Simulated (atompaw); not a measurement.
PBE PAW (atompaw) dataset for nitrogen (N), scalar-relativistic all-electron reference.

atompaw 4.2.0.5 input, output lines left out:

```
N 7
GGA-PBE scalarrelativistic loggrid 1500 logderivrange -4 5 226
2 2 0 0 0 0
2 1 2
0 0 0
c
v
v
1
1.35 1.20 1.25 1.15
y
-0.6
n
y
-0.35
n
custom polynom2 7 10 vanderbiltortho sinc
2 0.5 vpsmatchnc
1.35
0.70
1.35
1.35
```

All-electron outer shells of the reference configuration (PBE, scalar-relativistic, ld1.x):

```tsv
shell	level (eV)	outermost node (bohr)	outermost maximum (bohr)
2s	-32.46	0.32	0.99
2p	-20.69	–	0.92
```

Problem. Does the generator finish with these settings?

Solution. No. atompaw 4.2.0.5 stopped with "atompaw: The overlap operator has at least one negative eigenvalue!": the overlap operator built from these waves and projectors is not positive definite.

The atompaw run behind this lasted 0.26 s of wall time on one thread (processor not recorded).
